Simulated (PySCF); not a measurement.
Electron correlation in Pa⁺ (protactinium, charge +1)

[Rn] 5f2 7s2, one real determinant. Computed with PySCF 2.14 in cc-pVDZ-X2C (9s8p6d4f1g, 100 functions), with the spin-free X2C one-electron Hamiltonian (Gaussian nucleus). Frozen: [Kr] 4d10 4f14; 30 electrons correlated.

```
  level  correlation energy (mhartree)
   CCSD                        -650.61
    (T)                         -20.93
CCSD(T)                        -671.54
```

Diagnostics: T1 = 0.011, D1 = 0.0478, largest double amplitude 0.077.

Is a single reference adequate?

Mostly. T1 lies below 0.03, but a double amplitude of this size points to a near-degeneracy that CCSD handles and MP2 describes poorly.

The reference is one real determinant that mixes LS terms of this configuration.

This basis was not built for core-valence correlation, so the inner-shell part is incomplete.
